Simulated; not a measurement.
Values are calculated unless marked as measured or tabulated.
Hs2+, configuration [Rn] 5f14 6d5 7s1.

Level of theory: scalar-relativistic Kohn-Sham, SCAN, spin-polarised, spherical densities, finite nucleus; open shells are filled with parallel spins first (spin-orbit coupling, left out, can overturn this in heavy ions); meta-GGA in the generalised Kohn-Sham scheme; Fermi nuclear charge, rms radius 5.97 fm (estimated from 0.836 A^(1/3) + 0.57 fm) (a radial shooting solver on a logarithmic mesh with Libxc functionals).

Energy parts (eV):
total: -1157316.88
kinetic: 1486512.64
electron-nucleus: -3041808.03
Hartree: 415314.79
exchange-correlation: -17336.28

Orbitals (lengths in bohr, moments of r in powers of bohr; r(max) is where P^2 peaks; r(90%) holds 90 % of the orbital's charge):
orbital,occ.,eigenvalue (eV),r(90%),<r>,r(max),<1/r>
1s up,1,-174313.2,0.0199,0.01051,0.005801,170.6
1s down,1,-174313.2,0.0199,0.01051,0.005801,170.6
2s up,1,-34914.73,0.0696,0.04406,0.03680,40.34
2s down,1,-34914.61,0.0696,0.04406,0.03680,40.34
2p up,3,-26900.05,0.0717,0.04358,0.03346,29.85
2p down,3,-26899.92,0.0717,0.04358,0.03346,29.85
3s up,1,-9288.595,0.169,0.1146,0.1059,14.51
3s down,1,-9288.551,0.169,0.1146,0.1059,14.51
3p up,3,-7132.648,0.185,0.1231,0.1132,11.66
3p down,3,-7132.592,0.185,0.1231,0.1132,11.66
3d up,5,-5715.320,0.175,0.1133,0.09364,10.55
3d down,5,-5715.215,0.175,0.1133,0.09365,10.55
4s up,1,-2615.748,0.350,0.2448,0.2348,6.347
4s down,1,-2615.577,0.350,0.2448,0.2348,6.346
4p up,3,-1915.773,0.391,0.2717,0.2594,5.275
4p down,3,-1915.646,0.391,0.2717,0.2594,5.275
4d up,5,-1373.416,0.413,0.2807,0.2621,4.730
4d down,5,-1373.253,0.413,0.2807,0.2621,4.730
4f up,7,-855.7398,0.408,0.2680,0.2222,4.375
4f down,7,-855.5673,0.408,0.2680,0.2222,4.375
5s up,1,-663.5012,0.686,0.4884,0.4710,2.975
5s down,1,-663.0575,0.687,0.4885,0.4709,2.975
5p up,3,-434.4579,0.791,0.5596,0.5351,2.476
5p down,3,-434.1606,0.791,0.5597,0.5353,2.475
5d up,5,-240.3656,0.917,0.6356,0.5896,2.107
5d down,5,-240.0854,0.916,0.6351,0.5899,2.108
5f up,7,-62.7478,1.23,0.8031,0.6683,1.626
5f down,7,-62.0037,1.21,0.7960,0.6675,1.637
6s up,1,-123.8688,1.46,1.033,0.9573,1.306
6s down,1,-122.0933,1.45,1.026,0.9553,1.317
6p up,3,-67.5555,1.86,1.298,1.165,0.9989
6p down,3,-64.7133,1.83,1.284,1.158,1.011
6d up,5,-24.6454,2.80,1.876,1.558,0.6755
7s up,1,-25.0931,3.51,2.473,2.238,0.5126

The highest occupied level is 6d up at -24.645 eV. The density falls to 0.001 e/bohr^3 at r = 3.95 bohr. The electron density at the nucleus is 2.819e+07 e/bohr^3 (large components only). The spin density at the nucleus is 1180 e/bohr^3 (1s 2, 2s -2, 3s 4, 4s 19, 5s 14, 6s -191, 7s 1333). Summed over all electrons, <r^2> = 61.22 bohr^2, which gives a Langevin (diamagnetic) susceptibility term of -48.5 x 10^-6 cm^3/mol. Spin moment in Bohr magnetons: 6. For comparison, the ionisation energy in NIST's Atomic Spectra Database is 29.3 eV (semi-empirical). In exact Kohn-Sham theory the highest level is minus the ionisation energy, but local and semilocal functionals leave it too shallow, through self-interaction and a potential that decays too fast; potentials with the right tail come closer.

Empty levels of this run are not shown, since the potential may be unsettled where no density lies.

The run behind this needed 0.31 s of wall time on one thread (processor not recorded).
